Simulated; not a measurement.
Molecule: C₅H₉, net charge 0, doublet state. It need not be the lowest isomer of its formula. 
Geometry from a B3LYP-D3(BJ)/def2-TZVP optimisation:
SMILES: [CH2]/C=C\CC
```xyz
14

C      1.8943     0.1547    -0.8744
C      1.1760     0.9192     0.0204
C      0.0191     0.5520     0.6897
C     -0.6955    -0.7507     0.5532
C     -1.9870    -0.6250    -0.2707
H      2.7879     0.5435    -1.3412
H      1.5975    -0.8497    -1.1431
H      1.5513     1.9182     0.2230
H     -0.4398     1.2872     1.3424
H     -0.9509    -1.1260     1.5500
H     -0.0470    -1.5008     0.0976
H     -2.6670     0.1031     0.1761
H     -1.7648    -0.2941    -1.2864
H     -2.5079    -1.5829    -0.3273
```
Charge 0, spin multiplicity 2.

Quantity: atomisation energy (electronic, to ground-state atoms), in kcal/mol. Cores are frozen in the correlated levels unless marked. UHF or UKS for open shells. No spin-orbit coupling. No relativistic terms. The coupled-cluster limit lacks core correlation, which all-electron functionals hold. CBS marks a two-point X^-3 extrapolation of the correlation energy; Hartree-Fock from the larger set. The bracket is a focal-point correction in the basis named.

| level | program | atomisation energy (kcal/mol) | minus last row |
|---|---|---|---|
| HF/cc-pVDZ | unnamed code | 1022.0 | -331.5 |
| HF/cc-pVTZ | unnamed code | 1036.6 | -316.9 |
| BLYP-D4/def2-TZVPD | unnamed code + dftd4 | 1355.4 | 1.9 |
| r2SCAN/def2-TZVPD | unnamed code | 1363.1 | 9.6 |
| PBE0/def2-QZVPP | unnamed code | 1367.3 | 13.8 |
| BHLYP-D4/def2-TZVPD | unnamed code + dftd4 | 1330.0 | -23.5 |
| r2SCANh-D4/def2-TZVPD | unnamed code + dftd4 | 1359.3 | 5.8 |
| r2SCAN0/def2-TZVPD | unnamed code | 1350.2 | -3.3 |
| B2PLYP/def2-TZVPD | unnamed code | 1341.6 | -11.9 |
| MP2/6-31G* | unnamed code | 1252.0 | -101.5 |
| SCS-MP2/STO-3G | unnamed code | 1389.9 | 36.4 |
| SCS-MP2/cc-pVDZ | unnamed code | 1263.1 | -90.4 |
| CCSD/6-31G | unnamed code | 1185.9 | -167.6 |
| CCSD/6-31G* | unnamed code | 1236.6 | -116.9 |
| CCSD/CBS(cc-pVTZ,cc-pVQZ) | unnamed code | 1335.2 | -18.3 |
| CCSD(T)/STO-3G | unnamed code | 1410.5 | 57.0 |
| CCSD(T)/6-31G | unnamed code | 1192.6 | -160.9 |
| CCSD(T)/cc-pVDZ | unnamed code | 1264.4 | -89.1 |
| CCSD(T) with core electrons/cc-pwCVTZ | unnamed code | 1332.0 | -21.5 |
| RI-MP2/CBS(cc-pVTZ,cc-pVQZ)+[CCSD(T)-MP2]/cc-pVQZ | unnamed code | 1353.9 | 0.4 |
| CCSD(T)/CBS(cc-pVTZ,cc-pVQZ) | unnamed code | 1353.5 | 0.0 |

The UHF reference is spin-contaminated (<S^2> 0.20 over the pure value in the largest basis).
